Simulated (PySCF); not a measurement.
Spectra and structures to be paired. Computed with TDDFT CAM-B3LYP/def2-SVPD, vertical, gas phase, core orbitals frozen in the response (PySCF 2.14.0, density-fitted response routines). Geometries: GFN2-xTB; one conformer of each isolated species. Triplets are in the Tamm–Dancoff approximation.

A. `CC[C@@](C)(F)C(=O)F`
B. `CC[P@@]1(=O)C[C@@H]1C`
C. `CN(C)[SiH2]C#N`
D. `CC[C@H]1C[P@H](=O)C1`
E. `NCc1ccc(F)cc1`

Lowest singlet levels (six at most, fewer where fewer were computed) with oscillator strengths:

1. 200 nm (f 0.008); 176 nm (f 0.006); 174 nm (f 0.018); 172 nm (f 0.092); 165 nm (f 0.009); 162 nm (f 0.022); T1 5.81 eV
2. 207 nm (f 0.003); 153 nm (f 0.046); 148 nm (f 0.013); 141 nm (f 0.016); 138 nm (f 0.004); 134 nm (f 0.045); T1 5.41 eV
3. 174 nm (f 0.004); 172 nm (f 0.005); 169 nm (f 0.005); 162 nm (f 0.038); 161 nm (f 0.001); 159 nm (f 0.051); T1 6.85 eV
4. 221 nm (f 0.013); 197 nm (f 0.000); 186 nm (f 0.034); 175 nm (f 0.001); 175 nm (f 0.038); 165 nm (f 0.010); T1 5.30 eV
5. 234 nm (f 0.018); 207 nm (f 0.094); 195 nm (f 0.051); 194 nm (f 0.007); 187 nm (f 0.029); 174 nm (f 0.401); T1 4.10 eV

Problem. Match each spectrum to its molecule.

Solution. 1 = B, 2 = A, 3 = D, 4 = C, 5 = E.
- A: S1 at 5.98 eV, HOMO→LUMO (89%); Löwdin shares by element: HOMO oxygen 48%, carbon 20% or more, fluorine 10% or more (atoms not listed hold the other 21%); LUMO carbon 44% or more, oxygen 30%, fluorine 11% or more; HOMO -10.63 and LUMO 0.31 eV.
- B: S1 at 6.19 eV, HOMO→LUMO (72%); Löwdin shares by element: HOMO oxygen 34%, carbon 33% or more, phosphorus 19%; LUMO carbon 32% or more, hydrogen 10% or more (atoms not listed hold the other 58%); HOMO -8.26 and LUMO 1.01 eV.
- C: S1 at 5.61 eV, HOMO→LUMO (97%); Löwdin shares by element: HOMO nitrogen 55% or more, carbon 18% or more, silicon 6% (atoms not listed hold the other 20%); LUMO silicon 28%, carbon 19% or more, nitrogen 18% or more, hydrogen 7% or more (atoms not listed hold the other 29%); HOMO -8.41 and LUMO 0.41 eV; point group Cs, 1 of its 6 listed states under f = 0.0005.
- D: S1 at 7.12 eV, HOMO→LUMO+1 (62%), HOMO→LUMO+4 (15%), HOMO→LUMO+3 (10%); Löwdin shares by element: HOMO oxygen 52%, phosphorus 16%, hydrogen 9% or more, carbon 7% or more (atoms not listed hold the other 16%); LUMO carbon 37% or more, hydrogen 7% or more (atoms not listed hold the other 56%); HOMO -9.11 and LUMO 1.17 eV.
- E: S1 at 5.31 eV, HOMO→LUMO (68%), HOMO-2→LUMO+1 (22%), HOMO-1→LUMO (9%); Löwdin shares by element: HOMO carbon 34% or more, nitrogen 32% (atoms not listed hold the other 33%); LUMO carbon 71% or more (atoms not listed hold the other 29%); HOMO -8.11 and LUMO 0.41 eV; point group Cs.

Time and hardware: 5 timed runs behind this (TDDFT CAM-B3LYP/def2-SVPD; inputs of 14 to 18 atoms) took 40 to 64 s of wall time each (median 53 s), on one thread of Arm Neoverse V1 or Arm Neoverse V2 (where recorded). Some hosts were shared with other jobs, which can slow a run.
